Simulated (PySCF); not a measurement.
H3Si2, charge +1, singlet, geometry from GFN2-xTB (a state made from the parent by changing its charge); PBE0/pcseg-1 in PySCF.

Starting point, a job that works:

The PySCF input:
```python
from pyscf import gto, scf, dft

mol = gto.M(
    atom='''
Si    1.367721   -0.024714   -0.023930
Si   -1.053010    0.019027    0.018424
H    -1.448226    1.410637   -0.236249
H    -1.453802   -0.439042    1.355275
H    -1.503929   -0.891982   -1.041937
''',
    basis='pcseg-1',
    charge=1,
    spin=0,
    verbose=4,
)

mf = dft.RKS(mol)
mf.xc = 'pbe0'
mf.kernel()
mf.analyze()
```

It converges to -580.12220 Eh.

Edit:
```diff
     spin=0,
+    max_memory=4,
 )
```

Problem. What does the program do after this edit?

Solution. max_memory was typed in GB, but PySCF reads MB. The program accepts it and gives the same energy as the correct input, -580.12220 Eh, so here the slip does no harm.

Edit:
```diff
 mf.xc = 'pbe0'
+mf.max_cycles = 200
+mf.conv_tol = 1e-2
 mf.kernel()
```

Problem. What does the program do after this edit?

Solution. mf.max_cycles is no attribute (max_cycle is), and conv_tol is loose. The run ends without an error and gives nearly the same energy, 26.5 µEh from the correct input's -580.12220 Eh.

Edit:
```diff
 mf.xc = 'pbe0'
-mf.kernel()
-mf.analyze()
+mf.kernel
+print('E =', mf.e_tot)
```

Problem. Predict the outcome of the edited job.

Solution. mf.kernel was named but not called. No SCF is run; the script ends without an error and prints an energy of 0.

Edit:
```diff
 mf.xc = 'pbe0'
+mf.grids.level = 0
 mf.kernel()
```

Problem. What does the program do after this edit?

Solution. grids.level = 0 is too coarse. The run ends without an error, but with the wrong result: -580.11223 Eh against -580.12220 Eh for the correct input (6.26 kcal/mol). Signs: electrons on the grid 30.002 in place of 30.000.
